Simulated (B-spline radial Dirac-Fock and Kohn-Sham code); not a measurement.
## How the binding energies of Np⁵⁺ add up

System: neptunium as Np⁵⁺, [Rn] 5f1 6d1 (an excited configuration); nuclear rms radius 5.7436 fm (A = 237).

Level of theory: Dirac-Fock energy differences between relaxed states, corrected for Breit and QED terms; an atomic code on a B-spline grid. The model has no electron correlation. Energies are counted from the vacuum level.

All terms are in eV, carry their sign (relaxation lowers the binding energy) and add up to the binding energy; ⟨r⟩ is the mean radius of the orbital in the initial state.

```csv
subshell,−ε (Koopmans),relaxation,Gaunt,retardation,self-energy,vacuum polarisation,binding energy,⟨r⟩ (bohr)
K (1s),119604.5,-103.26,-551.83,53.42,-356.59,90.51,118736.7,0.013
L1 (2s),22674.1,-60.78,-67.34,5.24,-58.67,14.38,22506.9,0.056
L2 (2p1/2),21847.6,-66.72,-113.57,10.77,-5.40,1.74,21674.4,0.045
L3 (2p3/2),17804.3,-60.40,-71.58,17.14,-5.37,-0.43,17683.7,0.055
M1 (3s),5879.6,-33.32,-13.28,1.02,-13.78,3.37,5823.6,0.145
M2 (3p1/2),5504.4,-34.95,-22.47,1.73,-1.61,0.45,5447.6,0.136
M3 (3p3/2),4560.7,-31.49,-13.65,3.46,-1.41,-0.14,4517.5,0.154
M4 (3d3/2),3970.9,-35.26,-9.96,0.96,0.89,-0.15,3927.4,0.133
M5 (3d5/2),3782.0,-34.12,-6.95,1.06,0.41,-0.14,3742.3,0.139
N1 (4s),1603.1,-14.34,-2.98,0.22,-3.66,0.90,1583.3,0.314
N2 (4p1/2),1432.3,-14.52,-5.20,0.37,-0.34,0.11,1412.8,0.313
N3 (4p3/2),1181.7,-12.74,-2.80,0.82,-0.29,-0.05,1166.7,0.348
N4 (4d3/2),909.1,-13.04,-1.56,0.12,0.28,-0.05,894.8,0.344
N5 (4d5/2),862.8,-12.52,-0.84,0.15,0.17,-0.05,849.7,0.355
N6 (4f5/2),503.3,-13.38,0.17,-0.11,0.25,-0.04,490.2,0.344
N7 (4f7/2),491.3,-13.10,0.49,-0.11,0.21,-0.04,478.8,0.349
O1 (5s),422.9,-4.92,-0.60,0.03,-0.89,0.22,416.8,0.655
O2 (5p1/2),353.3,-4.70,-1.06,0.06,-0.04,0.02,347.5,0.681
O3 (5p3/2),292.9,-3.98,-0.49,0.17,-0.03,-0.02,288.6,0.754
O4 (5d3/2),186.4,-3.48,-0.13,0.00,0.09,-0.02,182.9,0.837
O5 (5d5/2),177.1,-3.28,0.00,0.00,0.06,-0.01,173.9,0.863
"O6,7 (5f)",69.10,-1.75,0.17,-0.03,0.05,-0.01,67.53,1.183
P1 (6s),116.4,-0.91,-0.11,0.00,-0.20,0.05,115.3,1.394
P2 (6p1/2),92.07,-0.82,-0.20,0.01,0.00,0.00,91.06,1.507
P3 (6p3/2),79.30,-0.60,-0.08,0.03,0.00,-0.01,78.65,1.673
"P4,5 (6d)",50.79,-0.24,0.00,0.00,0.02,0.00,50.56,2.153
```

For the deepest level, K (1s), the Breit terms make up -0.420 % of the binding energy, QED -0.224 % and orbital relaxation -0.087 %.

Spin-orbit splittings: 2p 3990.7 eV, 3p 930.1 eV, 3d 185.1 eV, 4p 246.1 eV, 4d 45.10 eV, 4f 11.44 eV, 5p 58.97 eV, 5d 9.02 eV.

Values without a named source are computed, but for edge energies of neutral atoms, which are taken from tables.
